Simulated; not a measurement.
Task: Species: Mc. Configuration: [Rn] 5f14 6d9.75 7s2 7p3.25 (fractional occupations, a model configuration). All-electron calculation, Dirac Kohn-Sham, PBE, spin-unpolarised, spherical densities, point nucleus; open shells fill j = l - 1/2 first. Program: a radial shooting solver on a logarithmic mesh with Libxc functionals.

Spin-orbit splittings of the eigenvalues, e(l+1/2) - e(l-1/2), with zeta = 2 splitting/(2l+1) and mean radii in bohr:

| shell | occ. | splitting (eV) | zeta (eV) | <r> j=l-1/2 | <r> j=l+1/2 |
|---|---|---|---|---|---|
| 2p | 6 | 12760 | 8506 | 0.02917 | 0.04326 |
| 3p | 6 | 3104 | 2069 | 0.09337 | 0.1185 |
| 3d | 10 | 505.3 | 202.1 | 0.1008 | 0.1075 |
| 4p | 6 | 892.5 | 595.0 | 0.2129 | 0.2584 |
| 4d | 10 | ? | ? | 0.2495 | 0.2612 |
| 4f | 14 | 40.96 | 11.70 | 0.2401 | 0.2456 |
| 5p | 6 | 260.4 | 173.6 | 0.4347 | 0.5225 |
| 5d | 10 | 35.70 | 14.28 | 0.5491 | 0.5742 |
| 5f | 14 | 7.922 | 2.263 | 0.6505 | 0.6657 |
| 6p | 6 | 58.10 | 38.74 | 0.9131 | 1.137 |
| 6d | 9.75 | 4.918 | 1.967 | 1.421 | 1.524 |
| 7p | 3.25 | 5.081 | 3.387 | 2.521 | 3.754 |

Estimate the 4d splitting.

Result: 138.0 eV (zeta = 55.20 eV).

Timing: the calculation behind this took 0.36 s on one thread of Arm Neoverse N1. The host was shared with other jobs, which can slow a run.
